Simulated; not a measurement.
Input:
A basis named .json is the Basis Set Exchange file of that set.

Input:
```yaml
crystal:
  periodic: [false, false, false]
  atoms:
    - {symbol: Cs, position_ang: [-0.00000000, -0.00000000, -1.65715595]}
    - {symbol: I, position_ang: [0.00000000, 0.00000000, 1.71969014]}
basis:
  gaussian:
    orbitals: def2-QZVPPD.json
magnetization: {spin_polarized: true, initial_magnetization: 2}
correlation: {method: ccsd_t, electrons: outside_noble_gas}
```

**Question.** What final total energy does it print?

**Answer.** -316.65342 Eh (CCSD(T)/def2-QZVPPD). The basis has 153 functions.

This state (charge 0, triplet) is run at the relaxed geometry of the species with charge 0 and multiplicity 1, and is a spin state other than that species' own.
